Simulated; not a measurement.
A set of 12 reactions (isomerisation), with CCSD(T)/CBS values in kJ/mol:

| reaction | ΔE |
| --- | --- |
| `[BH2][GeH2][OH]` → `B[O][GeH3]` | -155.7 |
| `C=C(O)CO` → `CCOC=O` | -74.2 |
| `C=[C](C)[AlH2]` → `[CH3][Al]1[CH2][CH2]1` | 37.7 |
| `BCC#CF` → `C#CB(C)F` | -376.1 |
| `C[SiH2][SiH]1C=N1` → `NC#C[SiH2][SiH3]` | 44.9 |
| `C[CH2][Sn][OH]` → `C[O][Sn][CH3]` | 46.3 |
| `C1=NCOC1` → `OC1=CNC1` | 110.6 |
| `OC([SiH3])[TeH]` → `C[Te][SiH2]O` | -250.2 |
| `C[CH2][InH][F]` → `C[CH](F)[InH2]` | 186.0 |
| `C=C(C)C=O` → `C1=CCOC1` | 36.2 |
| `C[Si@H]1O[C@@H]1I` → `[SiH3][C@H]1O[C@@H]1I` | 153.1 |
| `CC1(F)C=N1` → `NC1(F)C=C1` | 45.9 |

Computed with an electronic-structure code on PBE0-D4/def2-TZVP structures; ΔE is electronic, products minus reactants. CCSD(T)/CBS is the MP2 limit (def2-TZVPP, def2-QZVPP) plus CCSD(T) − MP2 in def2-TZVPP, frozen cores. Functionals use def2-TZVPP. B3LYP here is the variant with VWN-RPA as its local correlation; programs differ in this. def2 core potentials past Kr. For Ge, I, In, Sn, Te outer-core shells are correlated without core-valence functions, which leaves a few kJ/mol of doubt a bond. Scalar relativity is left out up to krypton. Each species was taken in one conformer, which may not be the lowest.

(1) Give the mean, mean absolute and largest difference (level minus CCSD(T)/CBS, kJ/mol) for: r2SCAN-D4, PBE0-D4, B3LYP-D4, ωB97X-V, PBE, r2SCAN, PBE0, B3LYP, MP2/def2-TZVPP, SCS-MP2/def2-TZVPP, CCSD/def2-TZVPP, MP2/def2-QZVPP, HF/CBS(def2), CCSD/CBS(def2). (An estimate is asked.)

The largest T1 diagnostic in the set is 0.017, for `C[O][Sn][CH3]` (customary mark 0.02).

CCSD(T)/CBS is a level of theory with its own doubt, and the functionals carry their triple-zeta basis error, so these figures describe this set and don't rank the functionals.

## Answers

(1) The program gave:
| level | mean | mean absolute | largest |
| --- | --- | --- | --- |
| r2SCAN-D4 | -2.0 | 5.2 | -14.3 |
| PBE0-D4 | -2.6 | 7.5 | 19.1 |
| B3LYP-D4 | -1.0 | 8.2 | 12.7 |
| ωB97X-V | -2.0 | 8.2 | 17.9 |
| PBE | -1.4 | 9.7 | 22.0 |
| r2SCAN | -2.1 | 5.2 | -15.0 |
| PBE0 | -3.0 | 7.6 | 19.3 |
| B3LYP | -1.8 | 8.0 | -15.0 |
| MP2/def2-TZVPP | -2.1 | 4.4 | -8.2 |
| SCS-MP2/def2-TZVPP | -1.0 | 5.5 | -11.3 |
| CCSD/def2-TZVPP | -1.0 | 5.0 | -11.4 |
| MP2/def2-QZVPP | -1.8 | 5.3 | -11.0 |
| HF/CBS(def2) | -2.8 | 17.3 | 39.2 |
| CCSD/CBS(def2) | -0.8 | 2.0 | -6.4 |

Wall times of runs on species here (8 to 12 atoms): PBE0-D4/def2-TZVPP single point (24 runs), 1.2 to 8.5 s each on 2 to 4 threads; wB97X-V/def2-TZVPP single point (24 runs), 2.9 to 18 s each on 2 to 4 threads; CCSD(T)/def2-QZVPP single point (2 runs), 21 to 28 s each on one NVIDIA H100 GPU, with 2 threads; CCSD(T)/def2-TZVPP single point (24 runs), 4.1 s to 12 min each on 2 to 4 threads, plus one NVIDIA H100 GPU for 2 of the runs. They ran on various AMD EPYC, Arm Neoverse and Intel Xeon processors (where recorded). Some hosts and some GPUs were shared, and the program was a development build.
